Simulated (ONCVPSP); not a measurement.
## Plane-wave convergence, ONCV potential for Am

* Element: Am
* Generator: ONCVPSP 4.0.1
* Type: optimised norm-conserving Vanderbilt (ONCV)
* Functional: PBE
* Relativity: fully relativistic
* Frozen core: [Xe] 4f14 5d10
* Valence charge: 17
* Reference configuration: 5f7 6s2 6p6 7s2
* Partial waves: 6s+7s: rc 2.50 bohr, ncon 5, nbas 10, qcut 4.9 1/bohr, 2 projectors; 6p: rc 2.70 bohr, ncon 5, nbas 9, qcut 4.3 1/bohr, 2 projectors, debl 0.8 Ha; d scattering state at 0.38 Ha: rc 2.45 bohr, ncon 4, nbas 8, qcut 4.4 1/bohr, 2 projectors, debl 1.7 Ha; 5f: rc 1.80 bohr, ncon 4, nbas 8, qcut 9.2 1/bohr, 1 projector
* Local potential: polynomial inside 1.55 bohr (lpopt 5, dvloc0 6 Ha)
* Core correction: Teter function, fcfact 5.25, rcfact 1.15

Open shells are filled in proportion to 2j + 1.

In the d channel the program set the typed energies aside and used 0.050, 1.750 Ha (j = l + 1/2; the other j can differ).

Task: For each optimised wave give the share of its norm inside rc, the residual kinetic energy above qcut (Ha) and the cutoffs (Ha) for errors of 10, 1, 0.1 and 0.01 mHa per electron.

Result:

```csv
wave,norm inside rc,residual KE,10 mHa,1 mHa,0.1 mHa,0.01 mHa
6s,0.982,1.7e-05,6.1,8.7,10.7,17.2
7s,0.106,1.6e-05,2.8,8.2,10.5,13.8
6p j=3/2,0.908,7.1e-05,3.5,4.9,8.9,32.4
p projector 2 j=3/2,0.070,4.0e-05,2.9,4.1,8.0,15.5
6p j=1/2,0.969,6.5e-06,5.2,6.7,8.0,9.5
p projector 2 j=1/2,0.091,1.4e-05,4.0,5.6,7.0,11.9
d projector 1 j=5/2,0.486,2.8e-05,3.8,5.2,6.9,21.7
d projector 2 j=5/2,0.139,1.4e-04,4.7,5.9,10.9,29.4
d projector 1 j=3/2,0.526,1.7e-05,4.3,5.8,7.1,15.8
d projector 2 j=3/2,0.140,1.1e-04,5.1,6.5,10.3,31.2
5f j=7/2,0.787,1.2e-05,30.0,34.9,38.7,44.9
5f j=5/2,0.814,1.2e-05,30.3,35.1,38.8,44.8
```

The occupied waves need 35 Ha and 39 Ha for 1 and 0.1 mHa. 2 of 4 tests not solved or not reliable.

Cost: the ONCVPSP run behind this took 9.1 s of wall time on one thread (processor not recorded).
